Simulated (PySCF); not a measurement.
Species: C6H7O2 (charge -1).
SMILES with atom numbers: `[CH3:1][CH2:2][CH2:3][C:4]#[C:5][C:6](=[O:7])[O-:8]` (hydrogens: H9, H10, H11 on C1; H12, H13 on C2; H14, H15 on C3)

Structure used (GFN2-xTB), in Å, numbered top down from 1:
```
atom  x, y, z in Å
C1    -1.811    0.258   -0.352
C2    -1.370   -0.752    0.699
C3    -0.195   -0.218    1.527
C4     0.972    0.038    0.689
C5     1.923    0.244   -0.020
C6     3.055    0.534   -0.989
O7     4.189    0.563   -0.498
O8     2.674    0.705   -2.157
H9    -2.183    1.167    0.121
H10   -0.960    0.519   -0.978
H11   -2.599   -0.153   -0.981
H12   -1.061   -1.674    0.201
H13   -2.209   -0.992    1.364
H14   -0.495    0.714    2.024
H15    0.065   -0.945    2.307
```

Computed geometry: GFN2-xTB, gas phase.

Take the most abundant isotopes and a rigid rotor. The values belong to one conformer with, in the numbering `[CH3:1][CH2:2][CH2:3][C:4]#[C:5][C:6](=[O:7])[O-:8]`, C1–C2–C3–C4 -62°.

(1) Give the principal moments of inertia and the rotational constants in MHz.

(2) Classify the top.

(3) What does the inertial defect say?

(4) Give the other two planar moments, Paa and Pbb, and the rms extents of the mass along the axes.

(5) List the rotational levels J(Ka,Kc) to J = 3 (K).

(6) Estimate the classical rotational partition function at 10 K, 25 K and 200 K.

Answers

(1) Ia = 105.73, Ib = 563.12, Ic = 648.48 u·Å²; 505379 MHz·u·Å²/I gives A = 4780, B = 897.5, C = 779.3 MHz.

(2) A near-prolate asymmetric top; Ray's κ = -0.941.

(3) Not planar: Δ = Ic − Ia − Ib = -20.37 u·Å². For a rigid frame Δ = −2 Σ m c², so Σ m c² = 10.19 u·Å² lies off the ab plane: 5.98 from hydrogen and 4.21 from heavier atoms. The atom farthest from that plane is 1.51 Å away.

(4) Paa = Σ m a² = (Ib + Ic − Ia)/2 = 552.94 and Pbb = Σ m b² = (Ia + Ic − Ib)/2 = 95.54 u·Å². With the mass M = 111.04 u, the rms extents √(P/M) along a, b and c are 2.23, 0.93, 0.30 Å.

(5) Above 0(0,0), as E/k:
J = 1: 1(0,1) 0.080, 1(1,1) 0.267, 1(1,0) 0.272
J = 2: 2(0,2) 0.241, 2(1,2) 0.422, 2(1,1) 0.439, 2(2,1) 0.998, 2(2,0) 0.998
J = 3: 3(0,3) 0.482, 3(1,3) 0.655, 3(1,2) 0.689, 3(2,2) 1.239, 3(2,1) 1.240, 3(3,1) 2.185, 3(3,0) 2.185

(6) Point group C1, symmetry number σ = 1; q = (√π/σ)·√((kT/h)³/(ABC)), k/h = 20836.6 MHz/K: 2920 at 10 K, 11500 at 25 K, 261000 at 200 K.

Stationary, but not proved a minimum. Constants of a rigid frame at the computed geometry: no zero-point averaging, no centrifugal distortion.

Cost: the B3LYP/pcJ-1 indirect spin-spin coupling run behind this (15 atoms in its input) took 1.7 min on one thread of Arm Neoverse N1, with a peak memory of 1.2 GiB. The host was shared, so the time is rough.
